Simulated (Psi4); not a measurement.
Internal rotation in SMILES Cl[Si](Cl)(Cl)C[Si](F)(F)F (CH2Cl3F3Si2). Scanned: dihedral F1–Si2–C5–Si6; all other coordinates were relaxed at B3LYP-D3(BJ)/def2-SVP. Heavy atoms are numbered in the order of the SMILES F[Si](F)(F)C[Si](Cl)(Cl)Cl, hydrogens after them in the order of the atoms that carry them; the mirror image has the same energies with the sign of each dihedral reversed.

Computed with: PBE/def2-SVP // B3LYP-D3(BJ)/def2-SVP (Psi4); PBE-D3(BJ)/def2-SVP // B3LYP-D3(BJ)/def2-SVP (Psi4).

Energies relative to the lowest point of each profile, in kcal/mol:

```csv
φ / °,PBE/def2-SVP
0,0.00
10,0.13
20,0.09
30,0.05
40,0.18
50,0.38
60,0.69
70,0.48
80,0.16
90,0.07
100,0.09
110,0.07
```

### Question
Estimate the PBE-D3(BJ)/def2-SVP values at these points.

### Answer
0: 0.00; 10: 0.10; 20: 0.06; 30: 0.02; 40: 0.13; 50: 0.37; 60: 0.68; 70: 0.47; 80: 0.12; 90: 0.03; 100: 0.06; 110: 0.06 (kcal/mol).
